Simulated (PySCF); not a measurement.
Finite-field polarisability of Al⁺ (aluminium, charge +1)

[Ne] 3s2, closed-shell 1S. All numbers are calculated (PySCF 2.14, the non-relativistic Hamiltonian (point nucleus), in def2-QZVPPD (10s6p5d2f1g, 76 functions)). Frozen: [Ne]. Energy changes in a uniform field (μhartree):

```tsv
axis	F (au)	HF	MP2	CCSD	CCSD(T)
x	0.0028	-103.607	-100.155	-98.420	-98.420
x	0.0056	-414.521	-400.707	-393.767	-393.767
```

Q: Derive α along x at CCSD(T) from the two fields.

A: With ΔE = −αF²/2 − γF⁴/24, α = −(16 ΔE(F) − ΔE(2F))/(6F²) = 25.11 bohr³.

Q: And the mean polarisability at each level?

A: HF 26.43, MP2 25.55, CCSD 25.11, CCSD(T) 25.11 bohr³.
